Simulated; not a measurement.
Dispersion coefficients C6 (hartree bohr^6) between ground-configuration atoms and ions, from the Casimir-Polder integral (3/pi) of alpha_A(iw) alpha_B(iw). All-electron calculation, scalar-relativistic Kohn-Sham, PBE, spin-polarised, spherical densities, finite nucleus; open shells are filled with parallel spins first (spin-orbit coupling, left out, can overturn this in heavy ions); Fermi nuclear charge, rms radius of each element as measured or else 0.836 A^(1/3) + 0.57 fm. Program: a radial shooting solver on a logarithmic mesh with Libxc functionals. Response by self-consistent Sternheimer equations with the Hartree and adiabatic LDA kernel, the relativistic mass of each level held fixed and spin-orbit coupling left out. For heavy and open-shell atoms this level of theory can miss by tens of per cent.

\begin{tabular}{lrrrrrrrr}
C6 & Bh & Pb3+ & Au+ & Fe+ & Ir & Ca+ & Bk & Tb+ \\ \hline
Bh & 681.5 &  &  &  &  &  &  &  \\
Pb3+ & 163.7 & 47.46 &  &  &  &  &  &  \\
Au+ & 256.6 & 70.78 & 107.2 &  &  &  &  &  \\
Fe+ & 285.9 & 66.90 & 105.4 & 120.6 &  &  &  &  \\
Ir & 590.5 & 140.6 & 220.9 & 248.1 & 512.0 &  &  &  \\
Ca+ & 535.0 & 110.4 & 179.0 & 231.2 & 467.6 & 497.6 &  &  \\
Bk & 1101 & 234.4 & 377.0 & 473.2 & 960.5 & 991.8 & 1988 &  \\
Tb+ & 607.2 & 133.2 & 212.5 & 260.0 & 529.1 & 536.4 & 1079 & 587.5 \\
\end{tabular}

Static polarisabilities (bohr^3): Bh ([Rn] 5f14 6d5 7s2) 53.25, Pb3+ ([Xe] 4f14 5d10 6s1) 8.381, Au+ ([Xe] 4f14 5d10) 14.37, Fe+ ([Ar] 3d6 4s1) 24.23, Ir ([Xe] 4f14 5d7 6s2) 47.12, Ca+ ([Ar] 4s1) 71.27, Bk ([Rn] 5f9 7s2) 133.0, Tb+ ([Xe] 4f9 6s1) 69.98. The combination rule 2 Ca Cb / ((alpha_b/alpha_a) Ca + (alpha_a/alpha_b) Cb) gives 947.2 for Ir-Bk, against 960.5 from the integral.

Timing: 8 timed runs behind this took 0.7 to 2.9 s of wall time each (median 2.1 s), on one thread (processor not recorded).
